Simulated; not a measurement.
Born–Oppenheimer molecular dynamics of AlH$_{3}$LiNO (7 atoms, charge 0, multiplicity 1). It starts at the highest image of a converged band, a first-order saddle point between two minima.

These are results of RKS PBE0-D4/def2-SVP, not measurements.

```json
{"ensemble": "NVE (velocity Verlet)", "time step": "0.5 fs", "steps asked": "200", "starting velocities drawn for": "100 K", "seed": "4857"}
```

Frames 2.5 fs apart, positions in Å.

Velocities at 45.0 fs (Å/ps):

```
Li 1.95 0.55 1.06
O -3.70 0.66 0.63
Al 1.55 -0.48 -2.01
N -2.68 -1.84 2.51
H 11.57 -4.29 13.01
H 32.99 -14.94 -15.98
H -3.28 43.28 4.48
```

```xyz
7
Properties=species:S:1:pos:R:3 time_fs=45.0 energy_less_start_eV=-0.169 T=361
Li -1.237 -2.511 -1.506
O -0.817 -1.069 -0.943
Al -0.054 0.352 -0.507
N 0.620 0.665 1.142
H 0.169 1.515 -1.565
H 0.251 0.090 1.921
H 1.605 0.884 1.331
7
Properties=species:S:1:pos:R:3 time_fs=47.5 energy_less_start_eV=-0.188 T=393
Li -1.233 -2.510 -1.504
O -0.827 -1.068 -0.941
Al -0.050 0.351 -0.511
N 0.614 0.660 1.149
H 0.200 1.509 -1.537
H 0.339 0.053 1.881
H 1.573 0.993 1.339
7
Properties=species:S:1:pos:R:3 time_fs=50.0 energy_less_start_eV=-0.248 T=485
Li -1.229 -2.511 -1.502
O -0.837 -1.066 -0.939
Al -0.045 0.350 -0.515
N 0.611 0.657 1.151
H 0.235 1.518 -1.524
H 0.419 -0.019 1.886
H 1.499 1.101 1.337
7
Properties=species:S:1:pos:R:3 time_fs=52.5 energy_less_start_eV=-0.252 T=490
Li -1.227 -2.514 -1.501
O -0.846 -1.063 -0.937
Al -0.040 0.349 -0.517
N 0.607 0.652 1.151
H 0.274 1.542 -1.527
H 0.501 -0.087 1.894
H 1.424 1.222 1.337
7
Properties=species:S:1:pos:R:3 time_fs=55.0 energy_less_start_eV=-0.278 T=530
Li -1.226 -2.518 -1.501
O -0.855 -1.060 -0.934
Al -0.034 0.348 -0.518
N 0.601 0.642 1.153
H 0.311 1.564 -1.534
H 0.597 -0.097 1.853
H 1.342 1.345 1.341
7
Properties=species:S:1:pos:R:3 time_fs=57.5 energy_less_start_eV=-0.265 T=511
Li -1.225 -2.523 -1.501
O -0.864 -1.056 -0.931
Al -0.027 0.348 -0.518
N 0.597 0.633 1.153
H 0.341 1.572 -1.533
H 0.700 -0.093 1.816
H 1.219 1.429 1.345
7
Properties=species:S:1:pos:R:3 time_fs=60.0 energy_less_start_eV=-0.259 T=502
Li -1.225 -2.528 -1.501
O -0.871 -1.051 -0.929
Al -0.020 0.348 -0.518
N 0.594 0.628 1.148
H 0.360 1.561 -1.520
H 0.808 -0.119 1.825
H 1.076 1.483 1.353
7
Properties=species:S:1:pos:R:3 time_fs=62.5 energy_less_start_eV=-0.217 T=436
Li -1.226 -2.531 -1.500
O -0.877 -1.046 -0.927
Al -0.014 0.348 -0.517
N 0.590 0.620 1.141
H 0.368 1.538 -1.503
H 0.903 -0.109 1.819
H 0.949 1.548 1.378
7
Properties=species:S:1:pos:R:3 time_fs=65.0 energy_less_start_eV=-0.171 T=366
Li -1.227 -2.533 -1.499
O -0.882 -1.040 -0.925
Al -0.008 0.347 -0.517
N 0.589 0.611 1.137
H 0.368 1.518 -1.492
H 0.973 -0.045 1.781
H 0.829 1.586 1.411
7
Properties=species:S:1:pos:R:3 time_fs=67.5 energy_less_start_eV=-0.143 T=321
Li -1.229 -2.532 -1.497
O -0.886 -1.035 -0.925
Al -0.003 0.344 -0.516
N 0.588 0.607 1.133
H 0.363 1.514 -1.499
H 1.046 -0.003 1.774
H 0.708 1.567 1.438
7
Properties=species:S:1:pos:R:3 time_fs=70.0 energy_less_start_eV=-0.090 T=241
Li -1.230 -2.528 -1.493
O -0.888 -1.030 -0.926
Al 0.001 0.341 -0.515
N 0.587 0.607 1.128
H 0.351 1.525 -1.523
H 1.120 0.013 1.794
H 0.599 1.548 1.468
7
Properties=species:S:1:pos:R:3 time_fs=72.5 energy_less_start_eV=-0.073 T=213
Li -1.232 -2.521 -1.488
O -0.889 -1.027 -0.928
Al 0.004 0.335 -0.514
N 0.589 0.605 1.127
H 0.331 1.538 -1.552
H 1.150 0.052 1.778
H 0.504 1.560 1.510
```

Of the whole run (100 fs, mean temperature of the second half 278 K): The conserved energy stayed within 0.14 meV per atom of its start (net change 0.045 meV per atom), so the integration is sound. The system heated up, since it started high on the potential surface and ran downhill. A run of 0.1 ps of so small a system gives no equilibrium averages. The orbitals stay closed-shell, which can raise the energy where a bond breaks towards radicals; this wasn't checked here.

Run time: 8.1 min on 1 thread of Arm Neoverse V1 (shared host), peak memory 0.13 GiB.
